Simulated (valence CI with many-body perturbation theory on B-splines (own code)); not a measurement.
**Which ion has this spectrum?**

A relativistic CI+MBPT calculation for an atom or ion with 49 electrons gives these levels (cm⁻¹):

| J | Parity | E | g |
| --- | --- | --- | --- |
| 9/2 | odd | 0 | 0.82 |
| 3/2 | odd | 77219 | 0.81 |
| 5/2 | odd | 128061 | 0.81 |
| 11/2 | odd | 277171 | 0.98 |
| 9/2 | odd | 315841 | 0.99 |
| 13/2 | odd | 345192 | 0.99 |
| 5/2 | odd | 346638 | 1.00 |
| 3/2 | odd | 349644 | 1.24 |
| 7/2 | odd | 350044 | 0.98 |
| 15/2 | odd | 380014 | 1.00 |
| 7/2 | odd | 387016 | 1.06 |
| 5/2 | odd | 407351 | 1.07 |
| 1/2 | odd | 407748 | 0.21 |
| 3/2 | odd | 408625 | 1.03 |

The energies are calculated, and their last digits are not significant.

Task: Which is it?
A. Hs59+
B. Rg62+
C. Ds61+
D. Bh58+

Result: A. Hs59+, ground level (4f5/2^3) J=9/2.

The run behind this took 91 s on one thread of Intel Xeon at 2.3 GHz. The host was shared with other jobs.
